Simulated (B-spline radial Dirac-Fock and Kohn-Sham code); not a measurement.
Core-hole lifetimes of Mt⁷⁺

System: Mt⁷⁺, [Rn] 5f14 6d2 (predicted ground configuration).

Model: independent-particle radiative and Coulomb Auger rates from relativistic LDA hole-state orbitals, with Dirac-Fock energies. Program: a B-spline atomic structure program.

Partial widths are in eV. Coster-Kronig decay leaves a hole in the same principal shell; its rates are the weakest part of the model, often 1.5 to 2.5 times too large and more for N holes. Holes without an open Auger channel, or with an unreliable SCF state, are not listed.

| hole | radiative | Auger | Coster-Kronig | total | fluorescence yield | lifetime (fs) |
| --- | --- | --- | --- | --- | --- | --- |
| K | 177 | 3.08 | 0 | 180 | 0.983 | 0.00366 |
| L1 | 6.17 | 2.52 | 12.1 | 20.8 | 0.297 | 0.0317 |
| L2 | 9.86 | 3.20 | 2.41 | 15.5 | 0.638 | 0.0425 |
| L3 | 7.86 | 5.66 | 0 | 13.5 | 0.581 | 0.0487 |
| M1 | 0.364 | 2.09 | 18.7 | 21.2 | 0.0172 | 0.0310 |
| M2 | 0.347 | 2.15 | 15.0 | 17.5 | 0.0198 | 0.0376 |
| M3 | 0.388 | 3.59 | 10.7 | 14.7 | 0.0263 | 0.0447 |
| M4 | 0.557 | 4.96 | 0.429 | 5.94 | 0.0937 | 0.111 |
| M5 | 0.500 | 5.39 | 0 | 5.89 | 0.0849 | 0.112 |
| N1 | 0.0309 | 0.829 | 13.9 | 14.7 | 0.00209 | 0.0446 |
| N2 | 0.0341 | 0.884 | 10.6 | 11.5 | 0.00297 | 0.0574 |
| N3 | 0.0205 | 1.09 | 8.63 | 9.74 | 0.00211 | 0.0676 |
| N4 | 0.0157 | 1.26 | 5.00 | 6.27 | 0.00250 | 0.105 |
| N5 | 0.0126 | 1.41 | 4.73 | 6.15 | 0.00204 | 0.107 |
| N6 | 0.000561 | 1.30 | 0 | 1.30 | 0.000432 | 0.507 |
| N7 | 0.000481 | 1.41 | 0 | 1.41 | 0.000340 | 0.465 |

Values without a named source are computed, but for edge energies of neutral atoms, which are taken from tables.
